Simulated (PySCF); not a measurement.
C4H3BrClF, SMILES C(=C)=C(Cl)[C@@H](Br)F.

Geometry optimised at B3LYP-D3(BJ)/def2-SVP. The structure was generated by enumeration; whether it is a known compound was not checked. Other conformers were not sampled.

Two levels are set side by side: TDA-PBE/def2-SVPD (PySCF) and TDA-PBE0/def2-SVPD (PySCF). Vertical, same geometry. The lowest singlet is HOMO→LUMO 77 %, HOMO→LUMO+1 22 % with PBE and HOMO→LUMO 57 %, HOMO→LUMO+1 40 % with the other functional; states are paired by order. Differences are taken from unrounded values.

```tsv
quantity	TDA-PBE0
lowest singlet excitation (eV)	4.72
lowest triplet excitation (TDA) (eV)	3.95
first bright state (f over 0.05) (eV)	5.76
its oscillator strength	0.13
```

What does TDA-PBE give, and how far is it from TDA-PBE0? (An estimate is asked for; the answer gives what the named calculation found.)


```csv
quantity,TDA-PBE,TDA-PBE minus TDA-PBE0
lowest singlet excitation (eV),4.36,-0.36
lowest triplet excitation (TDA) (eV),3.78,-0.17
first bright state (f over 0.05) (eV),5.08,-0.68
its oscillator strength,0.08,-0.06
```

Functionals without exact exchange tend to place singlet excitations lower, as here. Differences between two approximate levels are no errors against the true value.

Rough cost on one machine, each run with all the roots and properties that it gave: TDA-PBE0 against TDA-PBE about 3 times.
